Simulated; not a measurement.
Reactions of B2H6Si, SMILES `BB[SiH3]`.

Computed with an electronic-structure code on PBE0-D4/def2-TZVP structures; ΔE is electronic, products minus reactants. CCSD(T)/CBS is the MP2 limit (def2-TZVPP, def2-QZVPP) plus CCSD(T) − MP2 in def2-TZVPP, frozen cores. This one scheme is used for every species. Functionals use def2-TZVPP. Elements past krypton have def2 core potentials. For Ga, Ge, Sn outer-core shells are correlated without core-valence functions, which leaves a few kJ/mol of doubt a bond. Scalar relativity is left out up to krypton. Each species was taken in one conformer, which may not be the lowest.

```csv
reaction,CCSD(T)/CBS(def2) (kcal/mol)
`BB[SiH3]` + `NC(O)O` → `OC(O)N[SiH3]` + `BB`,?
`BB[SiH3]` + `[OH][SnH2][F]` → `OBB[SiH3]` + `[F][SnH3]`,-20.6
`BB[SiH3]` + `N[CH](F)[GeH3]` → `F[CH]([SiH3])[GeH3]` + `BBN`,?
`BB[SiH3]` + `BO[SiH2]F` → `BO[SiH2]B` + `FB[SiH3]`,12.6
`BB[SiH3]` + `BC([SiH3])[SiH2]Cl` → `BC([SiH3])B[SiH3]` + `B[SiH2]Cl`,3.9
`BB[SiH3]` + `C[SiH2]N(C)C` → `CN(C)B[SiH3]` + `B[SiH2]C`,-19.5
`BB[SiH3]` + `BO` → `BOB[SiH3]` + BH₃,-20.9
`BB[SiH3]` + `C[CH2][GaH][Cl]` → `BBCC` + `[SiH3][GaH][Cl]`,?
`BB[SiH3]` + `OBF` → `OBB[SiH3]` + `BF`,8.1
`BB[SiH3]` + `N=[C](O)[GeH2][OH]` → `BBC(=N)O` + `[OH][GeH2][SiH3]`,-4.8
```

Task: Fill in the missing values. (An estimate is asked.)

Result: the program gave: `BB[SiH3]` + `NC(O)O` → `OC(O)N[SiH3]` + `BB`: -9.8 kcal/mol; `BB[SiH3]` + `N[CH](F)[GeH3]` → `F[CH]([SiH3])[GeH3]` + `BBN`: -35.7 kcal/mol; `BB[SiH3]` + `C[CH2][GaH][Cl]` → `BBCC` + `[SiH3][GaH][Cl]`: -7.3 kcal/mol.

Largest T1 diagnostic: 0.015, for `BBC(=N)O`.

Wall-clock times of runs on species here (4 to 16 atoms): PBE0-D4/def2-TZVPP single point (30 runs), 0.3 to 6 s each on 2 to 4 threads, plus one NVIDIA H100 GPU for one of the runs; PBE0-D4/def2-TZVP vibrational analysis (23 runs), 2.1 s to 2.4 min each on 2 to 4 threads, plus one NVIDIA H100 GPU for one of the runs. They ran on various AMD EPYC, Arm Neoverse and Intel Xeon processors (where recorded). Some hosts and some GPUs were shared, so the times are rough. The program was a development build.
